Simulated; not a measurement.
The numbers below are computed, except where a source is named.
Species: Tl III. Configuration: [Xe] 4f14 5d10 6s1.

Code: a radial shooting solver on a logarithmic mesh with Libxc functionals. Model: scalar-relativistic Kohn-Sham, PBE, spin-polarised, spherical densities, finite nucleus; open shells are filled with parallel spins first (spin-orbit coupling, left out, can overturn this in heavy ions); Fermi nuclear charge, rms radius 5.4759 fm.

Energy parts (hartree):
total: -20239.7484
kinetic: 22781.8865
electron-nucleus: -50411.7905
Hartree: 7767.9447
exchange-correlation: -377.7891

Orbitals (lengths in bohr, moments of r in powers of bohr; <r^-3> diverges for s and p1/2):
orbital  occ.  eigenvalue (hartree)       <r^4>  <r^-3>
1s up       1             -3145.694   3.759e-07       -
1s down     1             -3145.693   3.759e-07       -
2s up       1             -560.6726  0.00005452       -
2s down     1             -560.6723  0.00005452       -
2p up       3             -482.5066  0.00004488   28140
2p down     3             -482.5063  0.00004488   28140
3s up       1             -134.3319    0.001960       -
3s down     1             -134.3313    0.001960       -
3p up       3             -111.8209    0.002176    6497
3p down     3             -111.8204    0.002176    6497
3d up       5             -88.44822    0.001671   795.2
3d down     5             -88.44781    0.001671   795.2
4s up       1             -30.49096     0.04318       -
4s down     1             -30.49018     0.04317       -
4p up       3             -23.10850     0.05790    1586
4p down     3             -23.10759     0.05789    1586
4d up       5             -14.44003     0.07861   171.0
4d down     5             -14.43894     0.07860   171.0
4f up       7              -4.84829      0.1373   34.16
4f down     7              -4.84708      0.1372   34.16
5s up       1              -5.46808       1.077       -
5s down     1              -5.46635       1.074       -
5p up       3              -3.45579       1.972   284.6
5p down     3              -3.45264       1.954   285.2
5d up       5              -1.22450       8.210   18.51
5d down     5              -1.21134       7.919   18.83
6s up       1              -0.94780       49.86       -
6s down     0              -0.91395       50.18       -
6p up       0              -0.60307       134.4   27.75
6p down     0              -0.57063       137.0   27.26

The highest occupied level is 6s up at -25.791 eV. The spin density at the nucleus is 253.1 e/bohr^3 (1s 0.8, 2s 0.3, 3s 0.1, 4s -0.1, 5s -0.1, 6s 252.2). Spin moment in Bohr magnetons: 1.

Time and hardware: the run behind this took 0.34 s of wall time on one thread (processor not recorded).
